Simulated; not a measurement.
The numbers below are computed, except where a source is named.
All-electron atom: Cf3+ in [Rn] 5f9.

Code: a radial shooting solver on a logarithmic mesh with Libxc functionals. Model: Dirac Kohn-Sham, PBEsol, spin-unpolarised, spherical densities, finite nucleus; open shells are shared between the two j in proportion to 2j + 1; Fermi nuclear charge, rms radius 5.84 fm (estimated from 0.836 A^(1/3) + 0.57 fm).

Energy parts (Ry):
total: -66132.2615
kinetic: 83928.8233
electron-nucleus: -173248.6104
Hartree: 24248.4808
exchange-correlation: -1060.9553

Orbitals (lengths in bohr, moments of r in powers of bohr; r(90%) holds 90 % of the orbital's charge):
| orbital | occ. | eigenvalue (Ry) | <1/r> | r(90%) |
|---|---|---|---|---|
| 1s1/2 | 2 | -9929.265 | 137.7 | 0.0231 |
| 2s1/2 | 2 | -1902.208 | 35.36 | 0.0814 |
| 2p1/2 | 2 | -1841.147 | 35.40 | 0.0700 |
| 2p3/2 | 4 | -1454.320 | 24.53 | 0.0848 |
| 3s1/2 | 2 | -491.3049 | 12.77 | 0.198 |
| 3p1/2 | 2 | -462.7996 | 12.69 | 0.190 |
| 3p3/2 | 4 | -372.2065 | 9.807 | 0.217 |
| 3d3/2 | 4 | -327.0136 | 9.712 | 0.193 |
| 3d5/2 | 6 | -309.3325 | 9.170 | 0.201 |
| 4s1/2 | 2 | -131.1932 | 5.480 | 0.414 |
| 4p1/2 | 2 | -117.9732 | 5.376 | 0.415 |
| 4p3/2 | 4 | -93.60178 | 4.386 | 0.468 |
| 4d3/2 | 4 | -72.60041 | 4.213 | 0.471 |
| 4d5/2 | 6 | -68.22512 | 4.021 | 0.486 |
| 4f5/2 | 6 | -40.54829 | 3.778 | 0.482 |
| 4f7/2 | 8 | -39.34898 | 3.706 | 0.489 |
| 5s1/2 | 2 | -31.54258 | 2.480 | 0.832 |
| 5p1/2 | 2 | -26.13793 | 2.370 | 0.865 |
| 5p3/2 | 4 | -19.92445 | 1.992 | 0.979 |
| 5d3/2 | 4 | -11.98164 | 1.774 | 1.10 |
| 5d5/2 | 6 | -11.05578 | 1.698 | 1.14 |
| 5f5/2 | 3.85714 | -2.46879 | 1.194 | 1.76 |
| 5f7/2 | 5.14286 | -2.34080 | 1.161 | 1.82 |
| 6s1/2 | 2 | -6.18789 | 1.043 | 1.83 |
| 6p1/2 | 2 | -4.56228 | 0.9311 | 2.05 |
| 6p3/2 | 4 | -3.54062 | 0.7745 | 2.39 |

The highest occupied level is 5f7/2 at -31.848 eV. The electron density at the nucleus is 1.026e+07 e/bohr^3.

Cost: the calculation behind this took 0.22 s on one thread (processor not recorded).
